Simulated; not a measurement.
The numbers below are computed, except where a source is named.
Species: Ir4+. Configuration: [Xe] 4f14 5d5.

Level of theory: Dirac Kohn-Sham, PBE, spin-unpolarised, spherical densities, finite nucleus; open shells fill j = l - 1/2 first; Fermi nuclear charge, rms radius 5.4032 fm (a radial shooting solver on a logarithmic mesh with Libxc functionals).

Energy parts (hartree):
| part | energy |
|---|---|
| total | -17850.9327 |
| kinetic | 20331.2710 |
| electron-nucleus | -44667.5136 |
| Hartree | 6832.7187 |
| exchange-correlation | -347.4088 |

Orbitals (lengths in bohr, moments of r in powers of bohr; <r^-3> diverges for s and p1/2):
| orbital | occ. | eigenvalue (hartree) | <r^-3> | <r> | <r^2> |
|---|---|---|---|---|---|
| 1s1/2 | 2 | -2794.052 | - | 0.01744 | 0.0004197 |
| 2s1/2 | 2 | -489.8613 | - | 0.07297 | 0.006361 |
| 2p1/2 | 2 | -469.4495 | - | 0.06017 | 0.004517 |
| 2p3/2 | 4 | -409.6407 | 18750 | 0.06848 | 0.005710 |
| 3s1/2 | 2 | -115.8847 | - | 0.1899 | 0.04139 |
| 3p1/2 | 2 | -106.7103 | - | 0.1801 | 0.03783 |
| 3p3/2 | 4 | -93.61445 | 4312 | 0.1954 | 0.04431 |
| 3d3/2 | 4 | -78.24968 | 750.2 | 0.1705 | 0.03413 |
| 3d5/2 | 6 | -75.41940 | 628.7 | 0.1752 | 0.03590 |
| 4s1/2 | 2 | -26.07181 | - | 0.4232 | 0.2024 |
| 4p1/2 | 2 | -22.19497 | - | 0.4266 | 0.2073 |
| 4p3/2 | 4 | -19.09760 | 1022 | 0.4603 | 0.2410 |
| 4d3/2 | 4 | -12.73184 | 158.0 | 0.4718 | 0.2578 |
| 4d5/2 | 6 | -12.15676 | 129.5 | 0.4831 | 0.2700 |
| 5s1/2 | 2 | -5.28959 | - | 0.9736 | 1.063 |
| 5p1/2 | 2 | -4.06158 | - | 1.053 | 1.251 |
| 4f5/2 | 6 | -4.06045 | 25.77 | 0.5304 | 0.3441 |
| 4f7/2 | 8 | -3.94561 | 24.52 | 0.5380 | 0.3541 |
| 5p3/2 | 4 | -3.54900 | 167.1 | 1.144 | 1.475 |
| 5d3/2 | 4 | -1.87714 | 16.29 | 1.464 | 2.458 |
| 5d5/2 | 1 | -1.81909 | 13.18 | 1.502 | 2.587 |
| 6s1/2 | 0 | -1.54356 | - | 2.273 | 5.750 |
| 6p1/2 | 0 | -1.23726 | - | 2.573 | 7.372 |
| 6p3/2 | 0 | -1.15158 | 28.78 | 2.744 | 8.374 |

The highest occupied level is 5d5/2 at -49.500 eV. The electron density at the nucleus is 1.821e+06 e/bohr^3. The density falls to 0.001 e/bohr^3 at r = 3.16 bohr. Summed over all electrons, <r^2> = 33.01 bohr^2, which gives a Langevin (diamagnetic) susceptibility term of -26.1 x 10^-6 cm^3/mol. For comparison, the ionisation energy in NIST's Atomic Spectra Database is 57 eV (theoretical). In exact Kohn-Sham theory the highest level is minus the ionisation energy, but local and semilocal functionals leave it too shallow, through self-interaction and a potential that decays too fast; potentials with the right tail come closer.

Run on one thread of a shared host, so times are rough (Arm Neoverse V2): 0.16 s of CPU time, 0.16 s wall, 15 iterations on 2228 mesh points.

Beside tabulated values, note that spin-unpolarised runs miss the spin-polarisation part of the exchange energy of open shells.
